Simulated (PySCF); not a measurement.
Bond energies at PBE/def2-SVP beside a composite method

PySCF, lowest determinants of a PBE0 search. The composite is CCSD(T) extrapolated to the basis-set limit from two correlation-consistent sets, with core-valence (CV) and scalar-relativistic (SR) terms as its label shows; it has no spin–orbit coupling and nothing beyond (T).

```tsv
species	state (unpaired electrons)	De PBE (eV)	De composite (eV)	composite	dissociates to
AtC	doublet (π ↑)	3.14	2.67	CCSD(T)/CBS(TQ)+CV	At + C
CH	doublet (π ↑)	3.63	3.65	CCSD(T)/CBS(TQ)+CV+SR	H + C
SrS	singlet (closed shell)	3.92	3.39	CCSD(T)/CBS(DT)+CV	Sr + S
BeI	doublet (σ ↑)	2.90	2.61	CCSD(T)/CBS(TQ)+CV	Be + I
SeF	doublet (π ↑)	3.83	3.44	CCSD(T)/CBS(TQ)+CV	Se + F
GeCl⁺	singlet (closed shell)	4.96	4.62	CCSD(T)/CBS(DT)+CV	Ge⁺ + Cl
CdF	doublet (σ ↑)	2.58	2.54	CCSD(T)/CBS(DT)	Cd + F
AtCl	singlet (closed shell)	2.41	2.36	CCSD(T)/CBS(TQ)+CV	At + Cl
```

Task: Does PBE bind more or less than the composite, by how much on average, and where is the difference largest?

Result: PBE/def2-SVP binds more on average, method and basis taken together: the mean signed difference is +0.26 eV and the mean absolute one 0.27 eV; it is largest for SrS (+0.53 eV).

The molecules are drawn from runs that passed checks on state, spin purity and fit, so the hardest cases are missing and the errors look smaller than over all diatomics.

Correlated steps freeze the inner cores (1 to 19 orbitals); shallow outer-core shells are correlated. Spin–orbit coupling is left out, which matters for elements this heavy, above all for dissociation energies. For an ion De counts to the pair picked by the measured ionisation energies or electron affinities, which need not be the lowest pair at this level. Where the molecule has an RHF reference, its open-shell atoms are computed with UHF. The CCSD T1 diagnostic is raised in AtC, SrS, a sign that a single reference may not be enough there. States were picked by a PBE0 search and need not be the measured ground states.
